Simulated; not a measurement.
Relaxation of neopentasilane (intended: SMILES [SiH3][Si]([SiH3])([SiH3])[SiH3]; torsions set: Si1-Si2-Si3-H9 = 60 deg, Si1-Si2-Si4-H12 = -60 deg). Method: PBE0/def2-TZVP, restricted.

Input:
```yaml
crystal:
  periodic: [false, false, false]
  atoms:
    - { symbol: Si, position_ang: [-0.3866, -0.8805, -2.1347] }
    - { symbol: Si, position_ang: [-0.0032, -0.0007, 0.0031] }
    - { symbol: Si, position_ang: [-0.027, 2.3409, -0.088] }
    - { symbol: Si, position_ang: [-1.6774, -0.7265, 1.4677] }
    - { symbol: Si, position_ang: [2.0901, -0.7366, 0.7577] }
    - { symbol: H, position_ang: [-1.6772, -0.4674, -2.6902] }
    - { symbol: H, position_ang: [-0.3825, -2.3448, -2.1466] }
    - { symbol: H, position_ang: [0.6263, -0.4557, -3.1035] }
    - { symbol: H, position_ang: [-1.3079, 2.8656, -0.5673] }
    - { symbol: H, position_ang: [0.9997, 2.873, -0.9859] }
    - { symbol: H, position_ang: [0.2076, 2.9582, 1.219] }
    - { symbol: H, position_ang: [-3.0129, -0.3033, 1.0399] }
    - { symbol: H, position_ang: [-1.7288, -2.184, 1.592] }
    - { symbol: H, position_ang: [-1.4947, -0.2039, 2.8239] }
    - { symbol: H, position_ang: [2.1769, -2.1962, 0.8409] }
    - { symbol: H, position_ang: [3.1807, -0.3081, -0.1206] }
    - { symbol: H, position_ang: [2.4172, -0.2302, 2.0928] }
basis:
  gaussian: { orbitals: def2-TZVP }
hamiltonian:
  xc: pbe0
magnetization:
  spin_polarized: false
relax:
  f_tol: 0.004
  max_steps: 150
  escape_saddle: false
```

Output:

```
[...]
integrals: 0.29 GiB planned
1868 factors; their error is unknown
mean field: 2.25 GiB planned
mean field evaluation 1: about -39566.7123 eV, gradient 1.6e1 eV
mean field evaluation 2: about -39567.5204 eV, gradient 7.0e0 eV
mean field evaluation 4: about -39567.6593 eV, gradient 5.4e-1 eV
mean field evaluation 8: about -39567.8222 eV, gradient 1.6e-1 eV
mean field -39567.82221743 eV, -1454.0906464573 hartree, gradient 3.3e-5 eV, S^2 0.000000; 0 other end points of the search recorded, 0 dependent functions left out
the calculation of the forces begins
reference -39567.82226708 eV, -1454.0906482820 hartree; 41, 41 occupied and 216, 216 virtual orbitals, 1868 factors
relax step   1: F+E_penalty+E_count = -39567.82221743 eV  Δ(F+E_penalty+E_count) = +0.000e0 eV  max|allowed force component| = 4.915e-1 eV/Å  Δτ_max = 0.0000 Å  (24 SCF iters, accepted)
these checks for a lower state are left out or cut short: starts, cluster_reference, orbital_swaps, neighbouring_geometries, increment
integrals: 0.29 GiB planned
1868 factors; their error is unknown
mean field: 2.21 GiB planned
mean field evaluation 16: about -39567.7274 eV, gradient 4.3e0 eV
mean field -39567.93084356 eV, -1454.0946383940 hartree, gradient 1.3e-5 eV, S^2 0.000000; 0 other end points of the search recorded, 0 dependent functions left out
the calculation of the forces begins
reference -39567.93089281 eV, -1454.0946402041 hartree; 41, 41 occupied and 216, 216 virtual orbitals, 1868 factors
relax step   2: F+E_penalty+E_count = -39567.93084356 eV  Δ(F+E_penalty+E_count) = -1.086e-1 eV  max|allowed force component| = 2.370e-1 eV/Å  Δτ_max = 0.0901 Å  (26 SCF iters, accepted)
these checks for a lower state are left out or cut short: starts, cluster_reference, orbital_swaps, neighbouring_geometries, increment
integrals: 0.29 GiB planned
1868 factors; their error is unknown
mean field: 2.25 GiB planned
mean field -39567.94339391 eV, -1454.0950996109 hartree, gradient 1.1e-5 eV, S^2 0.000000; 0 other end points of the search recorded, 0 dependent functions left out
the calculation of the forces begins
reference -39567.94344344 eV, -1454.0951014312 hartree; 41, 41 occupied and 216, 216 virtual orbitals, 1868 factors
relax step   3: F+E_penalty+E_count = -39567.94339391 eV  Δ(F+E_penalty+E_count) = -1.255e-2 eV  max|allowed force component| = 1.757e-2 eV/Å  Δτ_max = 0.0314 Å  (28 SCF iters, accepted)
these checks for a lower state are left out or cut short: starts, cluster_reference, orbital_swaps, neighbouring_geometries, increment
integrals: 0.29 GiB planned
1868 factors; their error is unknown
mean field: 2.25 GiB planned
mean field evaluation 32: about -39567.9436 eV, gradient 1.9e-4 eV
mean field -39567.94358278 eV, -1454.0951065517 hartree, gradient 1.7e-5 eV, S^2 0.000000; 0 other end points of the search recorded, 0 dependent functions left out
the calculation of the forces begins
reference -39567.94363231 eV, -1454.0951083718 hartree; 41, 41 occupied and 216, 216 virtual orbitals, 1868 factors
relax step   4: F+E_penalty+E_count = -39567.94358278 eV  Δ(F+E_penalty+E_count) = -1.889e-4 eV  max|allowed force component| = 1.397e-3 eV/Å  Δτ_max = 0.0083 Å  (22 SCF iters, accepted)
integrals: 0.29 GiB planned
1868 factors; their error is unknown
mean field: 2.25 GiB planned
mean field -39567.94358278 eV, -1454.0951065517 hartree, gradient 1.7e-5 eV, S^2 0.000000; 1 other end points of the search recorded, 0 dependent functions left out
the calculation of the forces begins
reference -39567.94363231 eV, -1454.0951083718 hartree; 41, 41 occupied and 216, 216 virtual orbitals, 1868 factors
Total energy: -39567.94363231 eV, -1454.0951083718 hartree
Atom 0 at    -0.392131    -0.875771    -2.134849 Å, force    -0.000648    -0.000322    -0.001386 eV/Å
Atom 1 at    -0.000768    -0.000509     0.001041 Å, force     0.000046    -0.000023    -0.000054 eV/Å
Atom 2 at    -0.022401     2.338639    -0.095055 Å, force     0.000302     0.001397    -0.000424 eV/Å
Atom 3 at    -1.674065    -0.730936     1.466609 Å, force    -0.000724    -0.000716     0.000705 eV/Å
Atom 4 at     2.088110    -0.732357     0.764088 Å, force     0.001217    -0.000190     0.000911 eV/Å
Atom 5 at    -1.715488    -0.426077    -2.645412 Å, force    -0.000371     0.000462     0.000267 eV/Å
Atom 6 at    -0.379663    -2.363221    -2.093436 Å, force    -0.000544     0.000256     0.000109 eV/Å
Atom 7 at     0.662027    -0.418790    -3.080518 Å, force    -0.000563     0.000189    -0.000248 eV/Å
Atom 8 at    -1.341175     2.823325    -0.585219 Å, force     0.000244    -0.000060    -0.000302 eV/Å
Atom 9 at     1.036741     2.829000    -1.018072 Å, force     0.000144    -0.000007    -0.000500 eV/Å
Atom 10 at     0.221845     2.913040     1.255793 Å, force     0.000433    -0.000228    -0.000393 eV/Å
Atom 11 at    -3.009581    -0.278844     0.990794 Å, force     0.000243    -0.000424     0.000044 eV/Å
Atom 12 at    -1.677974    -2.216563     1.550798 Å, force     0.000526    -0.000266    -0.000509 eV/Å
Atom 13 at    -1.444063    -0.178650     2.829116 Å, force     0.000422    -0.000706    -0.000064 eV/Å
Atom 14 at     2.121945    -2.218541     0.830845 Å, force    -0.000322     0.000264     0.000643 eV/Å
Atom 15 at     3.162509    -0.274395    -0.158049 Å, force     0.000191     0.000084     0.000735 eV/Å
Atom 16 at     2.364429    -0.189550     2.121727 Å, force    -0.000595     0.000292     0.000466 eV/Å
Dipole moment:    -0.000332    -0.000212     0.000441 e Å
```

Vibrations at the relaxed geometry, end of the output:

```
Atom 10 at     0.221845     2.913040     1.255793 Å, force     0.000433    -0.000227    -0.000394 eV/Å
Atom 11 at    -3.009581    -0.278844     0.990794 Å, force     0.000242    -0.000424     0.000045 eV/Å
Atom 12 at    -1.677974    -2.216563     1.550798 Å, force     0.000525    -0.000266    -0.000508 eV/Å
Atom 13 at    -1.444063    -0.178650     2.829116 Å, force     0.000425    -0.000704    -0.000065 eV/Å
Atom 14 at     2.121945    -2.218542     0.830845 Å, force    -0.000322     0.000265     0.000643 eV/Å
Atom 15 at     3.162510    -0.274395    -0.158049 Å, force     0.000189     0.000084     0.000734 eV/Å
Atom 16 at     2.364429    -0.189550     2.121727 Å, force    -0.000594     0.000292     0.000467 eV/Å
Dipole moment:    -0.000332    -0.000211     0.000440 e Å
Vibrations: 67.29 78.85 78.98 87.10 87.49 87.58 88.89 88.91 88.92 303.86 436.02 436.19 436.95 460.72 460.74 460.81 560.49 560.59 576.97 577.04 577.31 856.73 856.75 856.76 910.80 933.37 933.42 933.43 936.68 936.78 940.87 940.89 940.94 2209.63 2209.64 2209.67 2215.51 2221.17 2221.34 2221.39 2221.54 2221.82 2225.20 2225.23 2225.35 cm⁻¹, zero-point energy 2.740462 eV
```

Outcome: the intended bonds are there; minimum. Bonds are judged by distance (1.2 times the sum of covalent radii, 1.32 for bridging hydrogen, 1.5 where pieces are held stiffly; atoms across a flat four-ring of two O, N, S or halogen bridges, and doubly bridged s-block atoms, are not joined).
